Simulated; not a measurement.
Ac V, 85 electrons, occupied as [Hg] 6p5.

Method: Dirac Kohn-Sham, HCTH/407, spin-unpolarised, spherical densities, finite nucleus; open shells fill j = l - 1/2 first; Fermi nuclear charge, rms radius 5.6697 fm; computed with a radial shooting solver on a logarithmic mesh with Libxc functionals.

Energy parts (hartree):
total: -25784.1379
kinetic: 31008.1267
electron-nucleus: -65919.1359
Hartree: 9590.1761
exchange-correlation: -463.3049

Orbitals (lengths in bohr, moments of r in powers of bohr; <r^-3> diverges for s and p1/2; r(max) is where P^2 peaks):
\begin{tabular}{lrrrrrr}
orbital & occ. & eigenvalue (hartree) & <r^-3> & <1/r> & <r^2> & r(max) \\ \hline
1s1/2 & 2 & -3923.669 & - & 115.5 & 0.0002876 & 0.008621 \\
2s1/2 & 2 & -725.2502 & - & 29.02 & 0.004258 & 0.05106 \\
2p1/2 & 2 & -699.3955 & - & 29.00 & 0.002950 & 0.03672 \\
2p3/2 & 4 & -580.0033 & 31340 & 21.93 & 0.004119 & 0.04527 \\
3s1/2 & 2 & -181.9335 & - & 10.60 & 0.02752 & 0.1439 \\
3p1/2 & 2 & -170.0353 & - & 10.52 & 0.02478 & 0.1334 \\
3p3/2 & 4 & -142.7583 & 7664 & 8.652 & 0.03095 & 0.1504 \\
3d3/2 & 4 & -123.4345 & 1361 & 8.558 & 0.02331 & 0.1159 \\
3d5/2 & 6 & -117.7956 & 1067 & 8.168 & 0.02497 & 0.1205 \\
4s1/2 & 2 & -46.22403 & - & 4.538 & 0.1287 & 0.3209 \\
4p1/2 & 2 & -40.88911 & - & 4.432 & 0.1288 & 0.3170 \\
4p3/2 & 4 & -33.88789 & 1984 & 3.788 & 0.1573 & 0.3506 \\
4d3/2 & 4 & -25.25155 & 327.7 & 3.606 & 0.1582 & 0.3390 \\
4d5/2 & 6 & -23.95039 & 250.3 & 3.469 & 0.1675 & 0.3488 \\
4f5/2 & 6 & -12.61167 & 60.20 & 3.188 & 0.1656 & 0.2992 \\
4f7/2 & 8 & -12.28300 & 56.57 & 3.136 & 0.1704 & 0.3036 \\
5s1/2 & 2 & -10.94687 & - & 1.985 & 0.5697 & 0.6745 \\
5p1/2 & 2 & -8.92866 & - & 1.874 & 0.6251 & 0.6966 \\
5p3/2 & 4 & -7.34904 & 445.7 & 1.639 & 0.7651 & 0.7686 \\
5d3/2 & 4 & -4.38772 & 59.14 & 1.412 & 1.001 & 0.8409 \\
5d5/2 & 6 & -4.15697 & 44.59 & 1.362 & 1.064 & 0.8652 \\
6s1/2 & 2 & -2.72838 & - & 0.8457 & 2.727 & 1.451 \\
6p1/2 & 2 & -2.14228 & - & 0.7569 & 3.344 & 1.584 \\
6p3/2 & 3 & -1.86142 & 78.80 & 0.6715 & 4.103 & 1.757 \\
\end{tabular}

The highest occupied level is 6p3/2 at -50.652 eV. Summed over all electrons, <r^2> = 45.93 bohr^2, which gives a Langevin (diamagnetic) susceptibility term of -36.4 x 10^-6 cm^3/mol. The electron density at the nucleus is 4.842e+06 e/bohr^3.

Timing: the calculation behind this took 0.23 s (wall time) on one thread (processor not recorded).
